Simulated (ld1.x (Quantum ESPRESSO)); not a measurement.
Pseudopotential generation for selenium: TM, PBEsol, scalar-relativistic.

```
Element                 : Se
Generator               : ld1.x (Quantum ESPRESSO) 7.5
Type                    : norm-conserving Troullier–Martins (Kleinman–Bylander form)
Functional              : PBEsol
Relativity              : scalar-relativistic
Frozen core             : [Ar]
Valence charge          : 16
Reference configuration : 3d10 4s2 4p2 (charge +2)
Partial waves           : 4s (bound): rc 1.25 bohr; 4p (bound): rc 1.30 bohr; 3d (bound): rc 1.00 bohr
Local potential         : all-electron potential smoothed inside 0.80 bohr (lloc = -1)
Core correction         : a·sin(br)/r model core inside 0.75 bohr
```

All-electron outer shells of the reference configuration (PBEsol, scalar-relativistic, ld1.x):

| shell | level (eV) | outermost node (bohr) | outermost maximum (bohr) |
| --- | --- | --- | --- |
| 3p | -175.51 | 0.21 | 0.50 |
| 3d | -75.82 | – | 0.45 |
| 4s | -37.67 | 0.70 | 1.47 |
| 4p | -25.49 | 0.73 | 1.69 |

Question: Estimate the cutoffs (Ry, on a coarse ladder) from which the occupation-weighted sum of valence levels, in a spherical-Bessel basis at the reference potential, stays within 10 and 1 mRy of its value at 400 Ry.

Answer: 260 Ry and over 300 Ry.

Question: What does a ghost test show?

Answer: Ghost states, extra bound levels that the all-electron valence spectrum of the same l lacks: s at -241.7 eV, p at -26.2 eV. A true bound ghost makes a file unfit for plane-wave use.

Question: Which valence shell sets the plane-wave cutoff?

Answer: 3d: its level needs 260 Ry to come within 1 mRy, against 100 Ry for 4s.

7 of 7 tests not solved or not reliable. Not counted: 3d10 4s2 4p4.3 (solver errors, printed error -3436 eV); 3d10 4s2 4p4 (solver errors, printed error -3411 eV); 3d10 4s2 4p3.5 (solver errors, printed error -3180 eV); 4 more.

Time and hardware: the run behind this took 3.3 s on one thread (processor not recorded).
